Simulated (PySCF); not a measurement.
From one molecule to another.

First species: H6N2SSi2.
SMILES: `S[SiH]1N[SiH2]N1`

Second species: Au(NCMe)(SiH3), C2H6AuNSi (singlet state).
Structure used (PBE0-D3(BJ)/def2-SVP), in Å, numbered top down from 1:
```xyz
11
C2H6AuNSi angstrom
Au    -0.019    0.013   -1.329
N      0.004   -0.007    0.836
C      0.023   -0.017    1.989
C      0.044   -0.032    3.437
H      0.265    0.975    3.819
H      0.817   -0.728    3.792
H     -0.934   -0.355    3.821
Si    -0.044    0.034   -3.655
H      1.296    0.361   -4.251
H     -1.004    1.045   -4.215
H     -0.447   -1.289   -4.244
```

Levels: CAM-B3LYP/def2-SVPD for dipole moment, HOMO energy, LUMO energy, HOMO–LUMO gap and static isotropic polarisability; TDDFT CAM-B3LYP/def2-SVPD for lowest singlet excitation; TDA CAM-B3LYP/def2-SVPD for lowest triplet excitation (Tamm–Dancoff); ΔSCF CAM-B3LYP/def2-SVPD for vertical ionisation energy; PBE0-D3(BJ)/def2-SVP for rotational constant A and rotational constant C. Geometries: PBE0-D3(BJ)/def2-SVP. Each structure is a single optimised conformer of the isolated species (atoms past krypton carry core potentials, spin–orbit coupling is left out). Electronic properties by PySCF.

The conformers computed, where there is a choice (atom-mapped SMILES and torsion angles):
- `[SH:1][SiH:2]1[NH:3][SiH2:4][NH:5]1`: H–S1–Si2–N3 50°

**Question.** Which has the higher rotational constant A?

**Answer.** The second: 55.925 GHz against 6.339 GHz, a difference of 49.586 GHz.

**Question.** Which has the higher dipole moment?

**Answer.** The second: 9.83 D against 1.38 D, a difference of 8.45 D.

**Question.** Which of the two has the higher vertical ionisation energy, and by how much?

**Answer.** The first: 9.33 eV against 8.49 eV, a difference of 0.84 eV.

**Question.** Which of the two has the higher rotational constant C, and by how much?

**Answer.** The first: 1.386 GHz against 0.708 GHz, a difference of 0.678 GHz.

**Question.** Which of the two has the higher HOMO–LUMO gap, and by how much?

**Answer.** The first: 9.26 eV against 7.99 eV, a difference of 1.27 eV.

**Question.** Which has the higher static isotropic polarisability?

**Answer.** The second: 99.7 au against 84.0 au, a difference of 15.7 au.

**Question.** Which has the higher T1 energy?

**Answer.** The first: 5.76 eV against 4.71 eV, a difference of 1.05 eV.

**Question.** Which of the two has the higher HOMO energy, and by how much?

**Answer.** The second: -7.70 eV against -8.58 eV, a difference of 0.88 eV.

On the first: The principal polarisabilities are 72.6, 77.4 and 101.9 au; their mean is the isotropic value. No computed singlet falls in the visible range (750 to 380 nm, 1.65 to 3.26 eV); S1 lies 2.83 eV above its blue end.

On the second: The dipole matches unit charges of opposite sign 2.05 Å apart (1 e·Å = 4.8032 D). In wavenumbers S1 is 42700 cm⁻¹ (1 eV = 8065.54 cm⁻¹). Atoms past krypton carry effective core potentials; spin–orbit coupling is left out.

Wall time of the runs with 11 atoms in the input: PBE0-D3(BJ)/def2-SVP geometry optimisation (2 runs), 27 to 66 s each; TDDFT CAM-B3LYP/def2-SVPD (2 runs), 51 to 77 s each. They ran on one thread (processor not recorded). This isn't a like-for-like benchmark.
